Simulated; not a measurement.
A set of 12 reactions (atomization), with CCSD(T)/CBS values in kJ/mol:

```csv
reaction,ΔE
`[CH2]1[AlH][CH2]S1` → Al• + 2 C• + 5 H• + S•,3097.6
`C=CC(=C)I` → 4 C• + 5 H• + I•,4052.1
`C#[C][Al]([Cl])[Cl]` → Al• + 2 C• + 2 Cl• + H•,2448.3
`[SiH3][CH](S)[SbH2]` → C• + 7 H• + S• + Sb• + Si•,3201.1
`COC(O)[SeH]` → 2 C• + 6 H• + 2 O• + Se•,3955.4
`C[O][Al][SH]`• → Al• + C• + 4 H• + O• + S•,2748.5
`OC([SiH3])([SiH3])S` → C• + 8 H• + O• + S• + 2 Si•,4145.2
`[OH][Sb]1[CH2][O]1` → C• + 3 H• + 2 O• + Sb•,2440.1
`O[SiH](F)[TeH]` → F• + 3 H• + O• + Si• + Te•,2407.4
`N[BH][SnH3]` → B• + 6 H• + N• + Sn•,2720.6
`OB1BC1` → 2 B• + C• + 4 H• + O•,3116.3
`COB[SiH3]` → B• + C• + 7 H• + O• + Si•,3863.3
```

Computed with an electronic-structure code on PBE0-D4/def2-TZVP structures; ΔE is electronic, products minus reactants. CCSD(T)/CBS adds triple-zeta CCSD(T) − MP2 to the extrapolated MP2 energy (def2 sets, frozen cores). This one scheme is used for every species, atoms too. Functionals use def2-TZVPP. B3LYP here is the variant with VWN-RPA as its local correlation; programs differ in this. No spin–orbit coupling; open shells (•) take unrestricted orbitals. Spin–orbit coupling would lower the free atoms: a little for Al, B, C, Cl, F, O, S, Si; clearly for Se; strongly for I, Sn, Te. def2 core potentials past Kr. Bonds to I, Sb, Se, Sn, Te are less sure, by a few kJ/mol each and by 10 to 20 or more in all where they break to atoms, as the def2 sets lack core-valence functions. Scalar relativity is left out up to krypton. One conformer a species, not always the lowest. Close contacts that the SMILES don't draw, and that count in the energies: S···Al 2.61 Å in `[CH2]1[AlH][CH2]S1`.

Question: Give the mean, mean absolute and largest difference (level minus CCSD(T)/CBS, kJ/mol) for: PBE-D4, r2SCAN-D4, PBE0-D4, B3LYP-D4, ωB97X-V, ωB97M-V, PBE, r2SCAN, B3LYP, SCS-MP2/def2-TZVPP, CCSD/def2-TZVPP, MP2/def2-QZVPP, MP2/CBS(def2), CCSD/CBS(def2). (Best estimate.)

Answer: the program gave:
```
             level    mean  mean absolute  largest
            PBE-D4    55.9           57.2    132.4
         r2SCAN-D4     6.8           20.2     64.5
           PBE0-D4    -7.5           28.0    -65.7
          B3LYP-D4   -10.0           18.5    -47.1
           ωB97X-V     4.9           15.3     23.2
           ωB97M-V     1.3           15.0     42.6
               PBE    35.9           48.6    110.8
            r2SCAN     2.0           20.3     62.0
             B3LYP   -42.5           44.1    -80.0
SCS-MP2/def2-TZVPP   -57.9           57.9    -94.4
   CCSD/def2-TZVPP  -146.4          146.4   -185.5
    MP2/def2-QZVPP    14.1           37.8     79.6
     MP2/CBS(def2)    51.4           58.5    110.9
    CCSD/CBS(def2)   -54.4           54.4    -77.9
```

The largest T1 diagnostic in the set is 0.018, for Al• (customary mark 0.045).

CCSD(T)/CBS is a level of theory with its own doubt, and the functionals carry their triple-zeta basis error, so these figures describe this set and don't rank the functionals.

Wall-clock times of runs on species here (6 to 13 atoms): PBE-D4/def2-TZVPP single point (12 runs), 1.1 to 3.7 s each; B3LYP-D4/def2-TZVPP single point (12 runs), 1.9 to 7.5 s each; wB97X-V/def2-TZVPP single point (12 runs), 2.8 to 12 s each; wB97M-V/def2-TZVPP single point (12 runs), 4.1 to 18 s each; PBE0-D4/def2-TZVP relaxation (12 runs), 9.5 to 49 s each; CCSD(T)/def2-TZVPP single point (12 runs), 27 s to 14 min each. They ran on 2 to 4 threads of various AMD EPYC, Arm Neoverse and Intel Xeon processors. The hosts were shared, and the program was a development build.
